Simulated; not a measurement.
The gradient vanishes at this geometry of GeFCl3 (point group C2v).

```xyz
5

Ge     0.0553     0.0000     0.0000
F      1.7968     0.0000     0.0000
Cl     0.1297     2.1523     0.0000
Cl    -2.1113     0.0000     0.0000
Cl     0.1297    -2.1523     0.0000
```
Charge 0, spin multiplicity 1.

A frequency calculation with PBE0/def2-TZVP, restricted as run follows. What does it show?

First-order saddle, 134i cm⁻¹. Modes (cm⁻¹): 134i, 203, 210, 218, 323, 329 (the lowest ones). The lowest imaginary mode moves mainly F2, Cl3, Cl5. Stepping along it and relaxing lowers the energy by 208.3 kJ/mol: the bonds are kept, in a shape that is tetrahedral (that point against this one: Cl–Ge 2.11 against 2.15/2.17 Å; sorted bond angles differing by up to 72°), and the point group is then C3v (minimum).
